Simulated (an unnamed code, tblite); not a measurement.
Forces on 1-ethyl-3-methylimidazolium tris(triflyl)methide (C10H11F9N2O6S3) at its r2SCAN-D4/def2-SVP geometry. The state is a singlet with charge 0.

The xTB rows come from tblite. Single mean-field runs in def2-SVP are fitted with def2-universal-jkfit.

GFN2-xTB (tblite), largest force 2.22 eV/Å:

```xyz
41
positions Å, forces eV/Å
C     0.429   -1.345   -4.557    0.064    0.079   -0.438
C     0.131   -1.449   -3.072    0.160   -0.031    0.793
N     1.279   -1.070   -2.237   -0.009   -0.033   -0.052
C     2.215   -1.926   -1.701   -0.161    0.317   -0.146
C     3.062   -1.165   -0.942   -0.199    0.309   -0.057
N     2.633    0.139   -1.039   -0.186   -0.009    0.447
C     3.073    1.238   -0.187    0.055   -0.296   -0.488
C     1.545    0.172   -1.814    0.139   -0.410    0.165
H    -0.459   -1.647   -5.130    0.355    0.114    0.261
H     1.265   -1.999   -4.851   -0.314    0.238    0.161
H     0.679   -0.311   -4.843   -0.093   -0.402    0.153
H    -0.701   -0.798   -2.762    0.181   -0.040   -0.222
H    -0.136   -2.474   -2.779    0.098    0.168   -0.222
H     2.193   -2.995   -1.892    0.030    0.578    0.109
H     3.912   -1.445   -0.325   -0.450    0.130   -0.354
H     2.482    1.224    0.744    0.186    0.068   -0.252
H     2.904    2.189   -0.709    0.016   -0.267    0.198
H     4.144    1.122    0.018   -0.330    0.025    0.051
H     0.915    1.041   -1.988    0.341   -0.425    0.016
O    -0.900    2.167    3.830    1.318   -0.906   -1.540
S    -0.186    1.379    2.826   -0.590    1.206    0.014
O     0.950    1.951    2.092   -1.371   -0.582    0.904
C    -1.390    0.714    1.783    0.055    0.041    0.151
S    -0.876   -0.107    0.386    0.697    0.641   -0.335
O     0.521   -0.523    0.655   -1.785    0.676   -0.778
O    -1.183    0.523   -0.914    0.932   -0.940    1.640
C    -1.794   -1.772    0.285    0.181    0.366   -0.024
F    -2.243   -2.158    1.464   -0.023   -0.120   -0.049
F    -0.876   -2.660   -0.144   -0.248   -0.083    0.001
F    -2.769   -1.741   -0.603    0.042   -0.238    0.003
S    -3.072    1.040    2.005   -0.363   -0.972    0.028
O    -3.535    0.837    3.371    0.462   -0.003   -2.007
O    -3.718    0.384    0.856    0.794    0.659    1.783
C    -3.281    2.897    1.680   -0.124   -0.331    0.200
F    -2.263    3.362    0.957   -0.050    0.081   -0.010
F    -3.352    3.564    2.819   -0.038    0.165   -0.200
F    -4.410    3.069    0.997    0.098    0.259    0.020
C     0.566   -0.101    3.758   -0.041    0.373   -0.052
F     0.630    0.209    5.046    0.131   -0.247   -0.032
F    -0.179   -1.191    3.605    0.095   -0.029    0.017
F     1.795   -0.348    3.311   -0.049   -0.129    0.144
```

r2SCAN-D4/def2-SVP (unnamed code), largest force 0.03 eV/Å:

```
C 0.001 0.000 0.007
C -0.002 0.000 -0.005
N -0.013 0.005 0.009
C 0.012 -0.003 -0.009
C -0.003 -0.008 0.010
N 0.001 0.007 0.000
C -0.002 0.003 0.001
C 0.004 -0.002 -0.008
H 0.000 0.000 0.000
H 0.001 0.000 0.000
H 0.001 -0.001 -0.001
H -0.002 -0.001 0.000
H 0.000 0.001 0.000
H -0.001 0.001 -0.001
H -0.001 -0.001 0.002
H 0.004 0.001 -0.001
H 0.001 -0.004 0.002
H -0.004 0.001 0.000
H -0.001 0.002 0.000
O 0.007 -0.002 -0.002
S 0.002 0.002 0.008
O -0.005 0.001 -0.002
C -0.011 0.004 0.006
S -0.005 0.001 -0.014
O 0.001 0.002 0.002
O 0.002 -0.004 0.004
C 0.000 0.000 0.000
F 0.001 -0.002 -0.003
F -0.003 0.002 0.002
F 0.003 0.000 0.002
S -0.015 -0.026 0.002
O 0.012 0.020 0.004
O 0.015 0.012 -0.014
C -0.002 -0.003 0.025
F -0.004 -0.005 -0.006
F 0.005 -0.006 -0.014
F -0.003 0.002 -0.003
C -0.003 -0.004 0.000
F 0.002 0.000 -0.001
F 0.001 0.001 -0.002
F 0.003 0.001 0.002
```

PBE0-D4/def2-SVP (unnamed code), largest force 0.62 eV/Å:

```
C -0.027 -0.011 0.110
C 0.186 0.067 0.035
N 0.083 0.151 0.084
C 0.005 0.336 0.038
C -0.275 0.095 -0.174
N -0.192 -0.082 -0.080
C -0.073 -0.137 -0.095
C 0.255 -0.420 0.130
H 0.015 0.006 0.003
H -0.018 0.015 0.004
H -0.004 -0.023 0.002
H 0.028 -0.030 -0.011
H -0.001 0.048 -0.016
H 0.012 0.033 0.014
H -0.025 -0.006 -0.023
H 0.021 0.025 -0.024
H 0.015 -0.020 0.014
H -0.022 0.012 -0.003
H 0.016 -0.023 -0.001
O 0.319 -0.315 -0.411
S 0.103 0.174 0.101
O -0.462 -0.221 0.280
C -0.001 0.044 -0.019
S 0.153 -0.097 -0.232
O -0.570 0.190 -0.129
O 0.172 -0.242 0.525
C -0.026 -0.212 -0.045
F 0.159 0.134 -0.401
F -0.336 0.318 0.171
F 0.340 0.001 0.314
S -0.213 -0.092 0.045
O 0.200 0.079 -0.579
O 0.269 0.263 0.452
C -0.043 0.186 -0.024
F -0.351 -0.180 0.242
F 0.031 -0.238 -0.403
F 0.378 -0.059 0.224
C 0.083 -0.147 0.110
F -0.024 -0.100 -0.437
F 0.248 0.389 0.054
F -0.427 0.091 0.156
```

Wall-clock times with 41 atoms in the input: r2SCAN-D4/def2-SVP single point in the unnamed code, 11 s on one NVIDIA H100 GPU, with 2 threads; PBE0-D4/def2-SVP single point in the unnamed code, 12 s on one NVIDIA H100 GPU, with 2 threads. They ran on 2 threads of AMD EPYC 7R13, plus one NVIDIA H100 GPU. The times give a sense of scale, and aren't a controlled comparison. The hosts and some GPUs were shared with other jobs. The unnamed code was a development build.
